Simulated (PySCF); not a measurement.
C4H9BN2.
Geometry (PBE0-D3(BJ)/def2-SVP, Å), atoms numbered from 1 in this order:
```xyz
16
C4H9BN2 angstrom
C      2.3085    0.4226   -0.8333
C      1.3176    0.0290   -0.0167
C      1.3344    0.4669    1.3535
N      1.2164    0.7834    2.4653
C      0.1136   -0.7849   -0.3933
B     -1.3212   -0.0357   -0.1830
N     -1.6776    0.0490    1.4100
H      3.1240    1.0589   -0.4840
H      2.3087    0.1151   -1.8825
H      0.1415   -1.7432    0.1609
H      0.1999   -1.0464   -1.4598
H     -1.3096    1.1296   -0.5649
H     -2.2415   -0.6800   -0.6752
H     -1.7736   -0.8768    1.8299
H     -0.9607    0.5499    1.9476
H     -2.5646    0.5369    1.5331
```

Computed at PBE0/pcSseg-1 (PySCF, non-relativistic), with Q(14N) = 0.02044 b, Q(11B) = 0.04059 b: N4, 14N (I = 1): χzz = -4.264 MHz, η = 0.065; B6, 11B (I = 3/2): χzz = 2.271 MHz, η = 0.205; N7, 14N (I = 1): χzz = -2.092 MHz, η = 0.233.

(1) Where would the pure quadrupole (NQR) lines of 14N at N4 fall for the rigid, isolated species?

(2) Find the zero-field quadrupole resonance frequencies of 11B at B6.

(3) Where would the pure quadrupole (NQR) lines of 14N at N7 fall for the rigid, isolated species?

Results:

(1) From ν± = (3/4)|χ|(1 ± η/3) and ν0 = |χ|η/2: ν+ 3.268 MHz, ν− 3.129 MHz, ν0 0.139 MHz (nitrile nitrogen).

(2) From ν = (|χ|/2)√(1 + η²/3): ν = 1.144 MHz (four-coordinate boron).

(3) From ν± = (3/4)|χ|(1 ± η/3) and ν0 = |χ|η/2: ν+ 1.691 MHz, ν− 1.447 MHz, ν0 0.244 MHz (nitrogen bonded to B and 3 H).

In a crystal, neighbours and librations shift these lines. These gradients aren't converged with respect to the basis.

One conformer stands for the species.

Timing: the PBE0/pcSseg-1 NMR shielding run behind this (16 atoms in its input) took 15 s of wall time on one thread of AMD EPYC 9R45, with a peak memory of 0.78 GiB. The host was shared, so the time is rough.
